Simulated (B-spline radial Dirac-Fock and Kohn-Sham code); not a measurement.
**Lr⁺: N7-O45O45 lines in intermediate coupling**

System: lawrencium as Lr⁺, configuration 1s2 2s2 2p6 3s2 3p6 3d10 4s2 4p6 4d10 4f14 5s2 5p6 5d10 5f14 6s2 6p6 7s2.

The run's input, task.json:

```json
{"items": [{
  "Z": 103,
  "q": 1,
  "cfg": [[1, 0, 2], [2, 0, 2], [2, 1, 6], [3, 0, 2], [3, 1, 6], [3, 2, 10], [4, 0, 2], [4, 1, 6], [4, 2, 10], [4, 3, 14], [5, 0, 2], [5, 1, 6], [5, 2, 10], [5, 3, 14], [6, 0, 2], [6, 1, 6], [7, 0, 2]],
  "A": 266,
  "rrms": 5.9465,
  "do": ["binding", "quiet", "double"]
}]}
```

Run with: `python xray_run.py task.json out`

Level of theory: Dirac-Fock energy differences between relaxed states, corrected for Breit and QED terms; a B-spline atomic structure program. The two-hole levels come from diagonalising the Coulomb interaction among the jj configurations; intensities are independent-particle Coulomb rates. Kinetic energies are from the vacuum level. The model has no electron correlation.

```csv
kinetic energy (eV),J,leading jj holes (weight),leading LS term (weight),intensity (%)
260.3,0,O4O4 (0.98),¹S0 (0.52),2.2
266.7,2,O4O4 (0.99),³F2 (0.59),2.9
281.3,4,O4O5 (0.99),¹G4 (0.87),48.9
281.8,1,O4O5 (1.00),³P1 (1.00),0.4
282.9,2,O4O5 (0.99),³P2 (0.51),5.4
285.3,3,O4O5 (1.00),³F3 (1.00),7.3
294.8,0,O5O5 (0.98),³P0 (0.52),0.1
299.9,2,O5O5 (1.00),¹D2 (0.49),9.8
302.1,4,O5O5 (0.99),³F4 (0.87),23.0
```

The strongest line, by its leading LS label ¹G4, lies at 281.3 eV. The mean weight of the leading component is 0.99 in jj and 0.71 in LS coupling, so jj labels describe these levels better.

Values without a named source are computed, but for edge energies of neutral atoms, which are taken from tables.
